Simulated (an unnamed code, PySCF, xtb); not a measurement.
Reaction R1 → P1, each structure at its B3LYP-D3(BJ)/def2-TZVP stationary point, reached from a drawn start; harmonic modes at that level show minima.
R1, H8O2Si2 (SMILES O.[SiH3]O[SiH3]) (charge 0, multiplicity 1):
```xyz
12

Si     1.49974     0.57144     0.24423
O     -0.11255     0.22321     0.12326
Si    -1.57305     0.98700     0.03795
H      2.10222     0.62603    -1.10317
H      1.66029     1.88301     0.91516
H      2.13632    -0.48806     1.05122
H     -2.61759    -0.02574     0.29090
H     -1.75699     1.58230    -1.30400
H     -1.63596     2.05436     1.06232
O      0.16765    -2.56476    -0.81158
H      0.24290    -3.14055    -0.04430
H     -0.11287    -1.70814    -0.46208
```
P1, H8O2Si2 (SMILES O[SiH3].O[SiH3]) (charge 0, multiplicity 1):
| atom | x (Å) | y (Å) | z (Å) |
|---|---|---|---|
| Si | -1.6842 | 0.0425 | -0.1635 |
| O | -3.2791 | -0.3937 | -0.0332 |
| H | -1.2329 | -0.0758 | -1.5723 |
| H | -1.6330 | 1.4383 | 0.2996 |
| H | -0.8408 | -0.8396 | 0.6793 |
| H | -3.5277 | -1.2893 | -0.2725 |
| Si | 2.2074 | -0.0018 | 0.4919 |
| O | 1.1606 | 0.9301 | -0.3935 |
| H | 2.1493 | -1.4243 | 0.0784 |
| H | 3.6035 | 0.4732 | 0.3316 |
| H | 1.7779 | 0.1384 | 1.8953 |
| H | 1.2991 | 1.0019 | -1.3410 |

```csv
level,reaction energy (kcal/mol),minus CCSD(T)/aug-cc-pV(T+d)Z
GFN1-xTB,-7.78,-13.66
GFN2-xTB,2.58,-3.30
HF/aug-cc-pV(D+d)Z,4.81,-1.07
HF/aug-cc-pV(T+d)Z,6.06,0.18
HF/aug-cc-pV(Q+d)Z,6.22,0.34
PBE/def2-TZVPPD,4.66,-1.22
PBE-D3(BJ)/def2-TZVPPD,4.85,-1.03
BLYP/def2-TZVPPD,5.30,-0.58
BLYP-D4/def2-TZVPPD,5.78,-0.10
revPBE/def2-TZVPPD,4.86,-1.02
r2SCAN-D3(BJ)/def2-TZVPPD,4.99,-0.89
B97M-V/def2-TZVPPD,4.54,-1.34
B3LYP-D4/def2-TZVPPD,5.91,0.02
PBE0-D3(BJ)/def2-TZVPPD,5.21,-0.67
CAM-B3LYP-D4/def2-TZVPPD,5.76,-0.13
B2PLYP-D3(BJ)/def2-TZVPPD,5.93,0.04
B2PLYP-D4/def2-TZVPPD,5.87,-0.01
MP2/aug-cc-pV(Q+d)Z,5.98,0.09
SCS-MP2/aug-cc-pV(T+d)Z,5.97,0.08
CCSD(T)/aug-cc-pV(T+d)Z,5.88,0.00
```

 The comparison column counts from a level with limits of its own.

P less R. No zero-point or thermal terms. One arrangement of each flexible species, with no search for the lowest. No counterpoise correction.

Correlated levels freeze the cores.

The values were computed with the unnamed code with Gaussian orbitals; PySCF for the D3/D4 terms; xtb for the GFN methods. Each number belongs to the level named beside it.
